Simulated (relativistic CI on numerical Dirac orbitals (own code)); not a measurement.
## Hyperfine structure of Th XLVI, mass number 229

Calculated at this level of theory: Dirac-Coulomb-Breit CI, orbitals from a KLI potential per configuration, model QED, unscaled Slater integrals (own radial code, finite nucleus).

Configuration list (outside the closed core [Ar] 3d10): 4s2 4p6 4d9, 4s2 4p6 4d8 4f, 4s2 4p5 4d10, 4s2 4p5 4d9 4f, 4s 4p6 4d10, 4s 4p6 4d9 4f, 4s2 4p6 4d8 5s, 4s2 4p6 4d7 4f 5s, 4s2 4p6 4d8 5p, 4s2 4p6 4d8 5d, 4s2 4p5 4d9 5s. Double excitations out of closed p, d and f shells are left out; levels of such configurations are missing from the list, as are those of other unlisted configurations, and high levels can miss mixing partners.

Nuclear spin I = 5/2, μ = 0.46 μN, Q = 3.11 b (tables of Stone and Pyykkö). The electronic factors are computed for point nuclear moments, without core polarisation or the Bohr-Weisskopf and QED corrections.

```json
{"Level": "4s2 4p6 4d9 2D_5/2", "E (eV)": "0.0000", "A (MHz)": "4044", "B (MHz)": "-146000"}
{"Level": "4s2 4p6 4d9 2D_3/2", "E (eV)": "48.7994", "A (MHz)": "10720", "B (MHz)": "-133000"}
```

Levels with J = 0, under 50 % of one LS term, or S terms without an open s electron are left out. Small factors come from cancelling terms and can be off by tens of per cent or more.

At this charge energies of transitions that change n are usually good to better than 1 %, and those within a shell (Δn = 0) to a few per cent.

Task: Give the hyperfine levels of 4s2 4p6 4d9 2D_5/2 relative to its centre of gravity.

Result: With K = F(F + 1) − I(I + 1) − J(J + 1), E = AK/2 + B[¾K(K + 1) − I(I + 1)J(J + 1)]/[2I(2I − 1)J(2J − 1)]: F = 0: -137400, F = 1: -98400, F = 2: -33460, F = 3: 31160, F = 4: 56080, F = 5: -11170 MHz.

LS names give the leading component of a level, which can be under half, so a name can repeat, a term be missing and a line seem to break the LS rules.

The run behind this took 0.75 s (wall time) on one thread of Arm Neoverse V2. The host was shared with other jobs, which can slow a run.
